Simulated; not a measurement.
Program: an electronic-structure code.

Input:

```yaml
crystal:
  lattice:
    - [0.0, 5.43, 5.43]
    - [5.43, 0.0, 5.43]
    - [5.43, 5.43, 0.0]
  atoms:
    - { symbol: Si, position: [0.00888776, -0.03720571, 0.01848897] }
    - { symbol: Si, position: [0.15446876, 0.10845249, 0.1276428] }
    - { symbol: Si, position: [0.01145472, -0.00545255, 0.49871069] }
    - { symbol: Si, position: [0.12283744, 0.1057235, 0.64744361] }
    - { symbol: Si, position: [0.00886045, 0.50902049, 0.01837156] }
    - { symbol: Si, position: [0.1020014, 0.6023046, 0.19249862] }
    - { symbol: Si, position: [-0.0215095, 0.47873855, 0.56307401] }
    - { symbol: Si, position: [0.12295893, 0.62316199, 0.64722207] }
    - { symbol: Si, position: [0.51505367, 0.01527972, -0.04616088] }
    - { symbol: Si, position: [0.60811986, 0.10843973, 0.12805411] }
    - { symbol: Si, position: [0.49418176, -0.00556068, 0.49910206] }
    - { symbol: Si, position: [0.63848692, 0.13874957, 0.58334687] }
    - { symbol: Si, position: [0.46250269, 0.5092834, 0.01851943] }
    - { symbol: Si, position: [0.60831866, 0.65471563, 0.12765072] }
    - { symbol: Si, position: [0.49432946, 0.51169981, 0.49869944] }
    - { symbol: Si, position: [0.60546759, 0.62309608, 0.64745094] }
    - { symbol: Au, position: [0.80843153, 0.30870288, 0.07321698] }
magnetization:
  spin_polarized: true
basis:
  ecutwfc: 420.0
kpoints:
  mp_grid: { grid: [2, 2, 2] }
hamiltonian:
  xc: pbe
  pseudopotentials: { kind: paw, paw: { folder: soft_1 } }
scf:
  occupations: { method: fermi_dirac, width: 0.05 }
  lower_state_search: "off"
  max_iter: 55
neb:
  images: 3
  f_tol: 0.05
  max_iterations: 8
  order_check: false
  spring: 50.0
  optimiser: fire
  final_atoms:
    - { symbol: Si, position: [0.0011581, -0.02147313, 0.00199987] }
    - { symbol: Si, position: [0.1461588, 0.06277556, 0.14552726] }
    - { symbol: Si, position: [0.00134871, -0.02146589, 0.51830402] }
    - { symbol: Si, position: [0.11089627, 0.12762733, 0.63082736] }
    - { symbol: Si, position: [0.02383365, 0.43302766, 0.02160563] }
    - { symbol: Si, position: [0.11547385, 0.60737514, 0.11605868] }
    - { symbol: Si, position: [-0.03112556, 0.49878459, 0.5164945] }
    - { symbol: Si, position: [0.11595169, 0.60735811, 0.66114475] }
    - { symbol: Si, position: [0.51939032, -0.02423832, 0.00228378] }
    - { symbol: Si, position: [0.62979936, 0.1250059, 0.11369565] }
    - { symbol: Si, position: [0.48417736, 0.0422817, 0.48674085] }
    - { symbol: Si, position: [0.6299965, 0.12502392, 0.63122236] }
    - { symbol: Si, position: [0.51672625, 0.49609813, -0.02977676] }
    - { symbol: Si, position: [0.66274908, 0.60467266, 0.11596173] }
    - { symbol: Si, position: [0.51726131, 0.49611507, 0.51633398] }
    - { symbol: Si, position: [0.60816435, 0.67158179, 0.61008268] }
```

Command:

```bash
$ dft run input.yaml --threads 2 --pin off --max-ram 5120MiB --backend cpu --events-out ev --progress --plain --runs-dir out
```

Question: What does the program answer?

Answer: The input was rejected before any iteration.

```
Error: invalid value for `neb.final_atoms`: lists 16 atoms but crystal.atoms has 17 — the final endpoint must contain the same atoms in the same order
```

Run time: a run of the PBE path search behind this (17 atoms in its input) lasted 0.02 s of wall time on 2 threads of Arm Neoverse V2. The host was shared with other jobs. The program was a development build.
